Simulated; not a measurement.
Exchange energies: the exact (Fock) value of the Kohn-Sham orbitals and density-functional approximations, in hartree. Species: Pd39+ [He] 2s2 2p3; Yb+ [Xe] 4f14 6s1; Cr14+ [Ne]. Calculated with a radial shooting solver on a logarithmic mesh with Libxc functionals: non-relativistic Kohn-Sham, r2SCAN, spin-polarised, spherical densities, point nucleus; meta-GGA in the generalised Kohn-Sham scheme. Every spin shell is full or empty, so the densities are truly spherical. Functionals are evaluated on that one density, not self-consistently.

functional     Pd39+       Yb+     Cr14+
exact       -56.7480  -275.801  -36.7398
LDA          -51.348   -265.28   -33.680
PBE          -56.168   -275.54   -36.389
PBEsol       -54.347   -271.24   -35.336
PW86         -56.790   -275.62   -36.739
OPTX         -56.749   -281.27   -36.722
AM05         -52.248   -265.91   -34.102
G96          -56.691   -277.75   -36.711
TPSS         -56.762   -275.41   -36.719
SCAN         -56.755   -276.58   -36.835
r2SCAN       -56.621   -275.92   -36.734
MS2          -56.700   -274.66   -36.675
Tao-Mo       -56.584   -274.18   -36.551
TASK         -55.315   -270.87   -35.903

Run times: 3 timed runs behind this took 0.12 to 0.44 s of wall time each, on one thread (processor not recorded).
